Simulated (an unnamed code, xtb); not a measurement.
One start relaxed at several levels (xtb for GFN2-xTB, else the unnamed code in def2-TZVP; the unnamed code runs restricted): Cl2H4O2Si2 (intended: SMILES O[Si@H](Cl)[Si@H](O)Cl), all coordinates scaled by 1.20.

```xyz
10

O     -0.1272    -2.5708     1.1714
Si     0.3499    -0.5675     1.2070
Cl    -1.3013     0.6682     2.6425
Si     0.2743     0.4193    -1.2846
O      0.7566     2.4214    -1.2497
Cl    -2.0362     0.1240    -2.2274
H     -1.2363    -2.6094     0.7461
H      1.9729    -0.3614     1.8674
H      1.4352    -0.4475    -2.2913
H     -0.0880     2.9237    -0.5813
```
Charge 0, spin multiplicity 1.

Bonds are judged by distance (1.2 times the sum of covalent radii, 1.32 for bridging hydrogen, 1.5 where pieces are held stiffly; atoms across a flat four-ring of two O, N, S or halogen bridges, and doubly bridged s-block atoms, are not joined).

```
level                                                    first stationary point  lowering from it (kcal/mol)  final structure  point group  Cl–Si bonds (Å)  O–Si bonds (Å)  Si–Si bonds (Å)  lowest mode (cm⁻¹)  rough cost (core-s, shared machine)
--------  ---------------------------------------------------------------------  ---------------------------  ---------------  -----------  ---------------  --------------  ---------------  ------------------  -----------------------------------
GFN2-xTB  very flat minimum (lowest mode 17 cm⁻¹; its symmetry is not resolved)                          0.0       same bonds           C2            2.039           1.621            2.303                  17                                    -
PBE                                                                     minimum                          0.0       same bonds           C2            2.095           1.653            2.361                  33                                  500
PBE0                                                                    minimum                          0.0       same bonds           C2            2.076           1.634            2.350                  33                                  600
```

GFN2-xTB: Another start of this set ends 14.6 kcal/mol lower at this level (ClH3OSi + ClHOSi, closest contact O···Si 2.25 Å; C1).
PBE0: Another start of this set ends 30.8 kcal/mol lower at this level (O[Si@H](Cl)O[SiH2]Cl; C1).
